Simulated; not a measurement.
`S[CH2][Al]1[CH]=[CH]1` + HCl → `[Cl][Al]1[CH]=[CH]1` + CH₃SH at 400 K and 1 bar (ligand exchange at the Al–C bond).

Calculated with an electronic-structure code (gas phase, PBE0-D4/def2-TZVP geometries, no zero-point term in ΔE). CBS: MP2 limit from def2 TZ/QZ plus the TZ coupled-cluster correction, frozen cores. This one scheme is used for every species. One conformer a species, not always the lowest. Close contacts that the SMILES don't draw, and that count in the energies: Al···S 2.69 Å in `S[CH2][Al]1[CH]=[CH]1`.

| species | CCSD(T)/CBS energy (Eh) | H − E (kJ/mol) | S (J/(mol·K)) |
| --- | --- | --- | --- |
| `S[CH2][Al]1[CH]=[CH]1` | -756.87864 | 206.7 | 384.7 |
| HCl | -460.38127 | 29.6 | 195.4 |
| `[Cl][Al]1[CH]=[CH]1` | -779.08977 | 105.6 | 314.6 |
| CH₃SH | -438.22835 | 138.7 | 269.4 |

H − E and S are ideal-gas, rigid-rotor, harmonic terms from PBE0-D4/def2-TZVP, for one conformer and one mirror image of each species. 1 Eh = 2625.50 kJ/mol, R = 8.31446 J/(mol·K).

Q: By hand: ΔE, ΔH, ΔS and ΔG.

A: ΔE = (-779.08977) + (-438.22835) − (-756.87864) − (-460.38127) = -0.05821 Eh = -152.8 kJ/mol. Δ(H − E) = 105.6 + 138.7 − 206.7 − 29.6 = 8.0, so ΔH = -144.8 kJ/mol. ΔS = 314.6 + 269.4 − 384.7 − 195.4 = 3.9 J/(mol·K). ΔG = -144.8 − 400 × (3.9)/1000 = -146.4 kJ/mol.

Q: By hand: the equilibrium constant, and the temperature at which ΔG would vanish if ΔH and ΔS stayed fixed.

A: log₁₀ K = −ΔG/(RT ln 10) = 19.1. ΔH and −TΔS have one sign here, so there is no such temperature. One of them is within its doubt of zero, so this could turn.

The number of gas molecules stays the same, so ΔS is small and ΔH decides. A doubt of 5 kJ/mol in ΔE shifts log₁₀ K by 0.7 here. Other conformers and mirror images would add mixing entropy, several J/(mol·K) or more a flexible species. These are equilibria of isolated gas molecules and say nothing of rates. Largest T1 diagnostic: 0.013 (customary marks: 0.02 for closed shells, 0.045 for open ones).

Wall-clock times of runs on species here (2 to 10 atoms): PBE0-D4/def2-TZVP relaxation (4 runs), 0.65 to 19 s each; PBE0-D4/def2-TZVP vibrational analysis (4 runs), 1.5 to 96 s each. They ran on 2 to 4 threads of various Arm Neoverse and Intel Xeon processors (where recorded). Some hosts were shared, so the times are rough. The program was a development build.
